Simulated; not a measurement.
Task: Lr III, configuration [Hg] 5f14 6p5 7s1 6f1 (not the ground configuration). Calculated with a radial shooting solver on a logarithmic mesh with Libxc functionals: scalar-relativistic Kohn-Sham, exchange-only LDA, spin-unpolarised, spherical densities, point nucleus. Some entries of the table are withheld. Estimate them.

| orbital | occ. | eigenvalue (eV) | r(max) (bohr) |
|---|---|---|---|
| 1s | 2 | -154261.1 | (1) |
| 2s | 2 | -30201.99 | 0.04004 |
| 2p | 6 | -23845.08 | 0.03567 |
| 3s | 2 | -7904.707 | 0.1145 |
| 3p | 6 | -6186.852 | (2) |
| 3d | 10 | -4970.105 | 0.09921 |
| 4s | 2 | -2156.986 | (3) |
| 4p | 6 | -1599.818 | 0.2779 |
| 4d | 10 | -1136.426 | 0.2803 |
| 4f | 14 | (4) | 0.2383 |
| 5s | 2 | -523.6362 | 0.5130 |
| 5p | 6 | (5) | 0.5787 |
| 5d | 10 | -181.7529 | 0.6431 |
| 6s | 2 | -95.0250 | 1.067 |
| 6p | 5 | -52.8407 | 1.305 |
| 5f | 14 | -35.4849 | (6) |
| 7s | 1 | -21.7087 | 2.539 |
| 6f | 1 | -5.8315 | 4.795 |

Result: 
(1) 1s r(max) (bohr): 0.006458
(2) 3p r(max) (bohr): 0.1206
(3) 4s r(max) (bohr): 0.2539
(4) 4f eigenvalue (eV): -676.5372
(5) 5p eigenvalue (eV): -342.9354
(6) 5f r(max) (bohr): 0.7631

The calculation behind this took 0.28 s of wall time on one thread (processor not recorded).
